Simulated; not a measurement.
The numbers below are computed, except where a source is named.
Am11+, 84 electrons, occupied as [Hg] 5f2 6p2. Level of theory: Dirac Kohn-Sham, PBE, spin-unpolarised, spherical densities, finite nucleus; open shells fill j = l - 1/2 first; Fermi nuclear charge, rms radius 5.9048 fm (a radial shooting solver on a logarithmic mesh with Libxc functionals).

Normalised radial functions P(r) = r R(r) (large component), r in bohr:

```
   r/bohr * 5p3/2, o 6p1/2, + 5f7/2 (the largest magnitude, 1.33, reaches the edge; | marks zero, & curves that meet)
 0.001452                             &
 0.001921                             &o
 0.002562                             &o
 0.003417                             +&
 0.004557                             +&
 0.006078                             + &
 0.008106                             + o*
  0.01081                             +  o*
  0.01442                             +   o*
  0.01908                             +   o  *
  0.02545                             +   o   *
  0.03394                             +  o    *
  0.04527                             |&    *
  0.06038                          o  *+
  0.08053                     * o     |  +
   0.1074                 *     o     |    +
   0.1433                      *     o|        +
   0.1895                             |     &    +
   0.2528                             |       o  +    *
   0.3372                             o     +    *
   0.4497                  o*     +   |
   0.5998  *           +   o          |
      0.8   *   +                     |   o
    1.067        +      *             |                  o
    1.423               +         *   |                    o
    1.883                       +    *|           o
    2.511                           + *  o
     3.35                             &
    4.468                             &
```

5p3/2: eigenvalue -388.30 eV, 3 radial nodes at r = 0.0600, 0.169, 0.397 bohr, <r> = 0.720 bohr, 90 % of the charge inside 1.02 bohr. 6p1/2: eigenvalue -179.74 eV, 4 radial nodes at r = 0.0495, 0.147, 0.339, 0.751 bohr, <r> = 1.32 bohr, 90 % of the charge inside 1.85 bohr. 5f7/2 (empty): eigenvalue -162.20 eV, 1 radial node at r = 0.409 bohr, <r> = 1.02 bohr, 90 % of the charge inside 1.51 bohr.

Run time: the calculation behind this took 0.18 s (wall time) on one thread (processor not recorded).
